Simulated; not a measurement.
Z-matrix (Å, degrees):
```
B
H 1 1.1775
O 1 1.4780 2 121.57
B 3 1.3217 1 73.31 2 -157.72
B 4 1.6030 3 112.52 1 -32.98
```
Charge 0, multiplicity 1.

The numbers are results of an electronic-structure code with frozen-core CCSD(T)/cc-pVTZ // CAM-B3LYP-D3(BJ)/def2-TZVP, not measurements.

| Item | Result |
|---|---|
| HF energy | -149.38336 Ha |
| MP2 correlation energy | -0.50773 Ha |

Problem. Estimate the CCSD correlation energy, the (T) correction, the total energy and the T1 diagnostic.

Solution. 
```yaml
CCSD correlation energy: -0.52944 Ha
"(T) correction": -0.03160 Ha
CCSD(T) total energy: -149.94439 Ha
T1 diagnostic: 0.033
```
